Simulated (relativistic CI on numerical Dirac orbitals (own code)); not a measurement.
**Line list: Electric-dipole lines, Mt⁹⁹⁺**

These numbers are calculated, not measured: Dirac-Coulomb-Breit CI, orbitals from a KLI potential per configuration, QED by a radiative potential, unscaled Slater integrals (own radial code, finite nucleus).

Configurations in the expansion (outside the closed core 1s2): 2s2.2p6, 2s2.2p5.3s, 2s2.2p5.3p, 2s2.2p5.3d, 2s.2p6.3s, 2s2.2p5.4s, 2s.2p6.3p, 2s2.2p5.4p, 2s2.2p4.3s2, 2s2.2p5.4d, 2s2.2p5.4f, 2s.2p6.3d, 2s2.2p4.3s.3p, 2s2.2p5.5s, 2s2.2p4.3s.3d, 2s2.2p5.5p, 2s2.2p4.3p2, 2s2.2p5.5d, 2s2.2p5.5f, 2s2.2p5.5g, 2s2.2p4.3p.3d, 2s2.2p4.3d2, 2s.2p5.3s2, 2s.2p6.4s, 2s.2p6.4p, 2s.2p5.3s.3p, 2s.2p6.4d, 2s.2p6.4f, 2s.2p5.3s.3d, 2s.2p5.3p2, 2s.2p5.3p.3d, 2s.2p6.5s, 2s.2p6.5p, 2s.2p6.5d, 2s.2p6.5f, 2s.2p6.5g. Levels of other configurations are missing.

```csv
λ vac (nm),Lower,Upper,A (s⁻¹),E lower (eV),E upper (eV)
0.04111,2s2.2p6 1S_0 [1],2s2.2p5.3d 3D°_1 [53],1.00e+16,0.0,30160.1
0.05835,2s2.2p6 1S_0 [1],2s2.2p5.3d 1P°_1 [17],1.40e+16,0.0,21249.8
0.11970,2s2.2p5.3p 3D_3 [6],2s.2p6.3p 3P°_2 [60],9.16e+14,20403.6,30761.4
0.11984,2s2.2p5.3s 3P°_2 [2],2s.2p6.3s 3S_1 [34],1.09e+15,17453.5,27799.0
0.16480,2s2.2p5.3p 3D_3 [6],2s2.2p5.4d 3F°_4 [36],6.85e+14,20403.6,27926.9
0.16509,2s2.2p5.3p 3P_2 [8],2s2.2p5.4d 3D°_3 [38],5.47e+14,20428.4,27938.3
0.16978,2s2.2p5.3d 3F°_3 [11],2s2.2p5.4f 3G_4 [40],1.39e+15,20673.1,27975.9
0.16984,2s2.2p5.3d 3P°_1 [12],2s2.2p5.4f 3F_2 [42],8.64e+14,20680.6,27980.7
0.17009,2s2.2p5.3d 3D°_2 [13],2s2.2p5.4f 3F_3 [43],1.11e+15,20692.9,27982.3
0.17978,2s2.2p5.3d 3F°_4 [14],2s2.2p5.4f 3G_5 [45],1.39e+15,21178.0,28074.4
0.18005,2s2.2p5.3d 1D°_2 [15],2s2.2p5.4f 1F_3 [47],1.14e+15,21193.1,28079.2
0.18041,2s2.2p5.3d 3D°_3 [16],2s2.2p5.4f 3F_4 [48],1.24e+15,21208.4,28080.7
0.18157,2s2.2p5.3d 1P°_1 [17],2s2.2p5.4f 1D_2 [46],1.10e+15,21249.8,28078.2
0.20662,2s2.2p5.3p 3D_3 [6],2s2.2p5.4s 3P°_2 [18],3.14e+14,20403.6,26404.3
0.36549,2s2.2p5.4d 3F°_3 [31],2s2.2p5.5f 3G_4 [76],2.44e+14,27708.4,31100.7
0.38450,2s2.2p5.4d 3F°_4 [36],2s2.2p5.5f 3G_5 [80],2.58e+14,27926.9,31151.4
0.38548,2s2.2p5.4d 3D°_3 [38],2s2.2p5.5f 3F_4 [83],2.30e+14,27938.3,31154.6
0.38999,2s2.2p5.4f 3G_4 [40],2s2.2p5.5g 3H°_5 [84],4.23e+14,27975.9,31155.1
0.39005,2s2.2p5.4f 3D_1 [41],2s2.2p5.5g 3F°_2 [85],3.38e+14,27977.2,31155.9
0.39038,2s2.2p5.4f 3F_2 [42],2s2.2p5.5g 3G°_3 [86],3.44e+14,27980.7,31156.7
0.39056,2s2.2p5.4f 3F_3 [43],2s2.2p5.5g 3G°_4 [87],3.77e+14,27982.3,31156.8
0.39859,2s2.2p5.4f 3G_5 [45],2s2.2p5.5g 3H°_6 [88],4.25e+14,28074.4,31184.9
0.39899,2s2.2p5.4f 1D_2 [46],2s2.2p5.5g 1F°_3 [89],3.80e+14,28078.2,31185.6
0.39902,2s2.2p5.4f 1F_3 [47],2s2.2p5.5g 1G°_4 [90],3.79e+14,28079.2,31186.5
0.39919,2s2.2p5.4f 3F_4 [48],2s2.2p5.5g 3G°_5 [91],3.96e+14,28080.7,31186.5
0.41677,2s2.2p5.3s 3P°_2 [2],2s2.2p5.3p 3P_2 [8],5.33e+13,17453.5,20428.4
0.42027,2s2.2p5.3s 3P°_2 [2],2s2.2p5.3p 3D_3 [6],1.04e+14,17453.5,20403.6
0.42137,2s2.2p5.3p 3D_2 [4],2s2.2p5.3d 3F°_3 [11],7.61e+13,17730.6,20673.1
1.0312,2s2.2p5.4s 3P°_2 [18],2s2.2p5.4p 3D_3 [27],2.46e+13,26404.3,27606.7
1.0389,2s2.2p5.4p 3D_2 [20],2s2.2p5.4d 3F°_3 [31],2.19e+13,26515.0,27708.4
```

Terms are leading LS components. Brackets give the number of a level in order of energy, since labels repeat. The list gives strong lines, with weight on those to low levels, without lines whose two gauges differ by over a factor of 2.5, among the lowest 107 of 838 levels, so that lines to higher ones, which can be the strongest, are missing. Levels whose partners in the same complex of configurations lie outside the list can be far off, and so can their lines. Rates are taken at the computed energies, electric ones in the length gauge.

At this charge energies of transitions that change n are usually good to better than 1 %, and those within a shell (Δn = 0) to a few per cent.

**Question.** From the table, what is the radiative lifetime of 2s2.2p5.3d 3D°_1?

**Answer.** The listed rates from this level add up to about 1.00e+16 s⁻¹, 99 % of its decay; with all channels τ = 9.89e-17 s.

LS names give the leading component of a level, which can be under half, so a name can repeat, a term be missing and a line seem to break the LS rules.

Cost: the calculation behind this needed 4.2 s of wall time on one thread (processor not recorded).
